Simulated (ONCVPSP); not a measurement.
**neptunium: one change to an ONCV potential, before and after**

neptunium (Np), optimised norm-conserving Vanderbilt (ONCV), made with ONCVPSP 4.0.1 (Wu-Cohen, fully relativistic). Core [Xe] 4f14 5d10, reference 5f4 6s2 6p6 6d1 7s2. Waves: 6s+7s: rc 2.65 bohr, ncon 4, nbas 9, qcut 4.9 1/bohr, 2 projectors; 6p: rc 2.45 bohr, ncon 4, nbas 7, qcut 4.7 1/bohr, 3 projectors, debl 1.4 Ha; 6d: rc 3.20 bohr, ncon 4, nbas 8, qcut 4.1 1/bohr, 1 projector; 5f: rc 1.50 bohr, ncon 3, nbas 8, qcut 9.8 1/bohr, 2 projectors, debl 1.6 Ha. Local part: polynomial inside 1.30 bohr (lpopt 1, dvloc0 3 Ha). Core correction: Teter function, fcfact 2.5, rcfact 1.65.

Open shells are filled in proportion to 2j + 1.

Change: f: rc 1.7.

Cutoffs: the cutoffs (Ha) at which the residual kinetic energy of the hardest occupied pseudo-wave falls to 1 and 0.1 mHa per electron; they do not see the model core or the augmentation charge, which bear on the density cutoff. Errors are all-electron minus pseudo energies relative to the spin-unpolarised reference configuration.

Question: Predict the effect on cutoff, ghosts and configuration errors.

Answer: The potential gets softer (41 Ha and 45 Ha → 37 Ha and 42 Ha); of the 3 tests that both files solve, the error grows in 2 and shrinks in 0 by more than 15 % and 0.3 meV (median size 1.1 → 1.6 meV); neither file shows a bound ghost. A larger radius leaves more room for a smooth pseudo-wave, so fewer plane waves are needed.

| quantity | base | changed |
| --- | --- | --- |
| cutoff, loose | 41 Ha | 37 Ha |
| cutoff, tight | 45 Ha | 42 Ha |
| loose cutoff by channel | s 7.2 Ha, p 8.1 Ha, d 5.2 Ha, f 41 Ha | s 7.2 Ha, p 8.1 Ha, d 5.2 Ha, f 37 Ha |
| bound ghosts | none | none |
| GHOST(+) flags under 300 eV | s at 13.5 eV, p3/2 at 189.9 eV, p1/2 at 207.1 eV | s at 13.5 eV, p3/2 at 189.9 eV, p1/2 at 207.1 eV |
| tests with a reliable result | 3 of 4 | 3 of 4 |
| error for 5f4 6s2 6p6 6d1 7s1, meV [ΔE 6.86 eV] | -0.1 | -0.2 |
| error for 5f4 6s2 6p6 6d1 7s0, meV [ΔE 19.06 eV] | -1.1 | -1.6 |
| error for 5f5 6s2 6p6 6d0 7s1, meV [ΔE 5.52 eV] | +11 | +21 |
| s: phases at 2.69 bohr within 0.05 rad from the reference energy up to (Ha; the scan ends near 5) | 0.4 | 0.4 |
| p3/2: phases at 2.49 bohr within 0.05 rad from the reference energy up to (Ha; the scan ends near 5) | to the end of the scan | to the end of the scan |
| p1/2: phases at 2.49 bohr within 0.05 rad from the reference energy up to (Ha; the scan ends near 5) | to the end of the scan | to the end of the scan |
| d5/2: phases at 3.24 bohr within 0.05 rad from the reference energy up to (Ha; the scan ends near 5) | 0.7 | 0.7 |
| d3/2: phases at 3.24 bohr within 0.05 rad from the reference energy up to (Ha; the scan ends near 5) | 0.7 | 0.7 |
| rms error of d²Exc/dni dnj with the model core, mHa | 2.88 | 2.82 |

The phases are scanned on a grid, which can step over a narrow ghost, so a range of agreement may be shorter than given.

Time and hardware: two timed runs behind this needed 12 s of wall time each, on one thread (processor not recorded).
